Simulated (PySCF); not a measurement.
## AcSI, singlet: molecular constants

Method: PBE0/[Ac Stuttgart RSC 1997 with ECP60, S def2-TZVP, I def2-TZVP with ECP28], scalar-relativistic core potentials, density fitting, no spin–orbit coupling, PySCF.

The structure is a minimum.

```
Point group                                                                   : Cs
Bond lengths                                                                  : Ac–I 3.069 Å, Ac–S 2.472 Å
Bond angles                                                                   : I–Ac–S 112.1°
Lowest empty level                                                            : -2.67 eV
Highest occupied level                                                        : -6.08 eV
Heat capacity Cp at 298.15 K                                                  : 55.4 J/(mol K)
Rotational constants                                                          : 0.1304, 0.01848, 0.01619 cm⁻¹
Dipole moment                                                                 : 8.76 D
Zero-point energy                                                             : 3.8 kJ/mol
Principal quadrupole moments (Buckingham, traceless) about the centre of mass : -33.00, 15.19, 17.81 D Å
Principal polarisabilities                                                    : 79.0, 105.2, 158.1 bohr³
Enthalpy at 298.15 K above 0 K                                                : 14.49 kJ/mol
Rotational symmetry number                                                    : 1
Entropy at 298.15 K and 1 bar                                                 : 342.7 J/(mol K)
```

Harmonic modes (masses in u: Ac 227.028, S 31.972, I 126.904):
```
symmetry  ω (cm⁻¹)  IR (km/mol)     type
      a'        57          8.4     bend
      a'       155         29.4  stretch
      a'       425         92.1  stretch
```

Charges (e):
```
atom  Mulliken  Löwdin  polar tensor  Mayer order to Ac1
 Ac1      0.91    0.14          1.61                   –
  S2     -0.45   -0.16         -0.96                2.36
  I3     -0.45    0.02         -0.65                1.00
```

Mulliken populations on Ac1 (electrons outside its core potential): s 4.28, p 12.05, d 11.47, f 0.29.

Formally Ac is in oxidation state +3, with 0 electrons left for the f, d and s shells; the Mulliken f population is 0.29.

This need not be the most stable arrangement of these atoms. No spin–orbit coupling is included, which matters more the heavier the element.

The final relaxation and frequency run took roughly 17 core-minutes on a shared host.
